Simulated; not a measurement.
The numbers below are computed, except where a source is named.
Fr VII, 81 electrons, occupied as [Xe] 4f14 5d10 6s1 6p(1/2: 2, 3/2: 0) (not the ground configuration).

Level of theory: Dirac Kohn-Sham, relativistic LDA (MacDonald-Vosko exchange, VWN5 correlation), spin-unpolarised, spherical densities, finite nucleus; Fermi nuclear charge, rms radius 5.6951 fm (a radial shooting solver on a logarithmic mesh with Libxc functionals).

Energy parts (eV):
| part | energy |
|---|---|
| total | -659672.70 |
| kinetic | 781823.65 |
| electron-nucleus | -1676392.64 |
| Hartree | 244756.19 |
| exchange-correlation | -9859.90 |

Orbitals (lengths in bohr, moments of r in powers of bohr; <r^-3> diverges for s and p1/2; r(90%) holds 90 % of the orbital's charge):
| orbital | occ. | eigenvalue (eV) | <1/r> | <r> | r(90%) | <r^-3> | small-component weight |
|---|---|---|---|---|---|---|---|
| 1s1/2 | 2 | -100405.8 | 110.7 | 0.01488 | 0.0274 | - | 1.11e-01 |
| 2s1/2 | 2 | -18428.06 | 27.67 | 0.06176 | 0.0973 | - | 2.59e-02 |
| 2p1/2 | 2 | -17761.23 | 27.63 | 0.05034 | 0.0846 | - | 2.60e-02 |
| 2p3/2 | 4 | -14895.59 | 21.30 | 0.05984 | 0.0972 | 28580 | 2.25e-02 |
| 3s1/2 | 2 | -4600.322 | 10.13 | 0.1605 | 0.237 | - | 8.82e-03 |
| 3p1/2 | 2 | -4293.526 | 10.05 | 0.1511 | 0.228 | - | 8.78e-03 |
| 3p3/2 | 4 | -3642.501 | 8.376 | 0.1683 | 0.252 | 6923 | 7.74e-03 |
| 3d3/2 | 4 | -3140.406 | 8.285 | 0.1455 | 0.226 | 1228 | 7.64e-03 |
| 3d5/2 | 6 | -3003.840 | 7.928 | 0.1507 | 0.233 | 975.8 | 7.38e-03 |
| 4s1/2 | 2 | -1164.423 | 4.332 | 0.3513 | 0.504 | - | 3.13e-03 |
| 4p1/2 | 2 | -1027.868 | 4.226 | 0.3505 | 0.509 | - | 3.03e-03 |
| 4p3/2 | 4 | -862.7660 | 3.646 | 0.3859 | 0.558 | 1767 | 2.63e-03 |
| 4d3/2 | 4 | -640.4182 | 3.463 | 0.3855 | 0.573 | 289.8 | 2.43e-03 |
| 4d5/2 | 6 | -609.5049 | 3.337 | 0.3965 | 0.588 | 224.4 | 2.33e-03 |
| 4f5/2 | 6 | -317.3998 | 3.045 | 0.3942 | 0.617 | 52.94 | 1.98e-03 |
| 4f7/2 | 8 | -309.7786 | 2.997 | 0.3999 | 0.626 | 49.88 | 1.94e-03 |
| 5s1/2 | 2 | -288.1011 | 1.876 | 0.7509 | 1.06 | - | 9.38e-04 |
| 5p1/2 | 2 | -237.5291 | 1.764 | 0.7882 | 1.13 | - | 8.50e-04 |
| 5p3/2 | 4 | -201.6094 | 1.552 | 0.8694 | 1.24 | 382.1 | 7.18e-04 |
| 5d3/2 | 4 | -127.8512 | 1.319 | 1.001 | 1.47 | 48.96 | 5.40e-04 |
| 5d5/2 | 6 | -122.7209 | 1.274 | 1.031 | 1.51 | 37.42 | 5.12e-04 |
| 6s1/2 | 1 | -90.3566 | 0.8108 | 1.628 | 2.29 | - | 2.38e-04 |
| 6p1/2 | 2 | -75.3852 | 0.7345 | 1.783 | 2.51 | - | 2.01e-04 |
| 6p3/2 | 0 | -68.3603 | 0.6668 | 1.939 | 2.73 | 76.36 | 1.75e-04 |

The highest occupied level is 6p1/2 at -75.385 eV. The density falls to 0.001 e/bohr^3 at r = 3.15 bohr.

Time and hardware: the run behind this took 0.22 s of wall time on one thread (processor not recorded).
